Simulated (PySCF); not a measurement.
The PySCF input:
```python
from pyscf import gto, scf, solvent

mol = gto.M(
    atom='''
N     1.761906   -0.274078   -0.174265
Ge    0.018887   -0.003139   -0.001140
F    -0.851445   -0.995367   -1.061028
F    -0.375756    1.606810   -0.344185
F    -0.707780   -0.290046    1.522558
H     2.094143   -1.226803   -0.117520
H     2.382976    0.353211    0.317739
''',
    basis='6-31g',
    charge=0,
    spin=0,
    verbose=4,
)

mf = scf.RHF(mol)
mf = mf.PCM()
mf.with_solvent.method = 'IEF-PCM'
mf.with_solvent.eps = 7.4257
mf.with_solvent.vdw_scale = 1.1
mf.kernel()
mf.analyze()
```

Task: What is the computed dipole moment (HF/6-31G, IEF-PCM(tetrahydrofuran) run with PySCF)?

Result: 5.11 D

Task: Give the total energy at the level HF/6-31G, IEF-PCM(tetrahydrofuran).

Result: -2429.0272 Eh

Task: Estimate the number of basis functions that HF/6-31G, IEF-PCM(tetrahydrofuran) returns for this input.

Result: 67
